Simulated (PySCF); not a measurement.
Ground-state electric properties of a mixed set of molecules.

All values: CAM-B3LYP/def2-SVPD (PySCF) at PBE0-D3(BJ)/def2-SVP geometries, gas phase, one conformer each. Core orbitals are frozen in the response; Δα² is half the sum of the squared differences of the principal polarisabilities. Atoms past krypton carry effective core potentials.

Task: Rank by HOMO–LUMO gap, lowest first.
A. `COC[C@@H](F)Cl`
B. `CC#[N]->[Au][SiH3]`
C. `CC(=O)N[SiH2]O[SiH2]O[SiH3]`
D. `C(C(C(=O)OCC)F)(OCC)=O`

Result: B (7.99 eV), C (10.07 eV), D (10.41 eV), A (10.68 eV).

Task: Rank by dipole moment, highest first.
A. `[CH3:1][C:2](=[O:3])[NH:4][SiH2:5][O:6][SiH2:7][O:8][SiH3:9]` with C1–C2–N4–Si5 180°, C2–N4–Si5–O6 180°, N4–Si5–O6–Si7 -176°, Si5–O6–Si7–O8 27°, O6–Si7–O8–Si9 2°
B. `[CH3:1][CH2:2][O:3][C:4](=[O:5])[CH:6]([F:7])[C:8](=[O:9])[O:10][CH2:11][CH3:12]` with C1–C2–O3–C4 84°, C2–O3–C4–O5 -4°, O3–C4–C6–F7 152°, C4–C6–C8–O9 57°, C6–C8–O10–C11 179°
C. Au(NCMe)(SiH3), `CC#[N]->[Au][SiH3]`
D. `[CH3:1][O:2][CH2:3][C@@H:4]([F:5])[Cl:6]` with C1–O2–C3–C4 -176°, O2–C3–C4–F5 66°

Result: C (9.83 D), A (3.09 D), D (2.64 D), B (1.82 D).

Task: Rank by polarisability anisotropy Δα, lowest first.
A. `[CH3:1][CH2:2][O:3][C:4](=[O:5])[CH:6]([F:7])[C:8](=[O:9])[O:10][CH2:11][CH3:12]` with C1–C2–O3–C4 84°, C2–O3–C4–O5 -4°, O3–C4–C6–F7 152°, C4–C6–C8–O9 57°, C6–C8–O10–C11 179° (CHF(COOEt)2)
B. `[CH3:1][C:2](=[O:3])[NH:4][SiH2:5][O:6][SiH2:7][O:8][SiH3:9]` with C1–C2–N4–Si5 180°, C2–N4–Si5–O6 180°, N4–Si5–O6–Si7 -176°, Si5–O6–Si7–O8 27°, O6–Si7–O8–Si9 2°
C. `[CH3:1][O:2][CH2:3][C@@H:4]([F:5])[Cl:6]` with C1–O2–C3–C4 -176°, O2–C3–C4–F5 66°
D. Au(NCMe)(SiH3) (`CC#[N]->[Au][SiH3]`)

Result: C (3.02 Å³), A (4.40 Å³), B (4.98 Å³), D (10.79 Å³).

All values together:

```json
{"SMILES": "CCOC(=O)C(F)C(=O)OCC", "formula": "C7H11FO4", "μ (D)": "1.82", "HOMO (eV)": "-9.90", "LUMO (eV)": "0.52", "α (Å³)": "14.57", "Δα (Å³)": "4.40", "electrons": "94", "α per electron (Å³)": "0.155", "ΔSCF removal energy (eV)": "–"}
{"SMILES": "CC#[N]->[Au][SiH3]", "formula": "C2H6AuNSi", "μ (D)": "9.83", "HOMO (eV)": "-7.70", "LUMO (eV)": "0.29", "α (Å³)": "14.77", "Δα (Å³)": "10.79", "electrons": "118", "α per electron (Å³)": "0.125", "ΔSCF removal energy (eV)": "8.49"}
{"SMILES": "CC(=O)N[SiH2]O[SiH2]O[SiH3]", "formula": "C2H11NO3Si3", "μ (D)": "3.09", "HOMO (eV)": "-9.29", "LUMO (eV)": "0.78", "α (Å³)": "17.22", "Δα (Å³)": "4.98", "electrons": "96", "α per electron (Å³)": "0.179", "ΔSCF removal energy (eV)": "10.01"}
{"SMILES": "COC[C@@H](F)Cl", "formula": "C3H6ClFO", "μ (D)": "2.64", "HOMO (eV)": "-9.51", "LUMO (eV)": "1.17", "α (Å³)": "8.72", "Δα (Å³)": "3.02", "electrons": "58", "α per electron (Å³)": "0.150", "ΔSCF removal energy (eV)": "10.48"}
```

Conformers: `[CH3:1][CH2:2][O:3][C:4](=[O:5])[CH:6]([F:7])[C:8](=[O:9])[O:10][CH2:11][CH3:12]` with C1–C2–O3–C4 84°, C2–O3–C4–O5 -4°, O3–C4–C6–F7 152°, C4–C6–C8–O9 57°, C6–C8–O10–C11 179°; `[CH3:1][C:2](=[O:3])[NH:4][SiH2:5][O:6][SiH2:7][O:8][SiH3:9]` with C1–C2–N4–Si5 180°, C2–N4–Si5–O6 180°, N4–Si5–O6–Si7 -176°, Si5–O6–Si7–O8 27°, O6–Si7–O8–Si9 2°; `[CH3:1][O:2][CH2:3][C@@H:4]([F:5])[Cl:6]` with C1–O2–C3–C4 -176°, O2–C3–C4–F5 66°.

A dash marks a removal energy that wasn't run or isn't settled.

Run times: 4 timed runs behind this (TDDFT CAM-B3LYP/def2-SVPD; inputs of 11 to 23 atoms) needed 51 s to 22 min of wall time each, on 1 to 2 threads of various Arm Neoverse and Intel Xeon processors (where recorded). Some hosts were shared, so the times are rough.
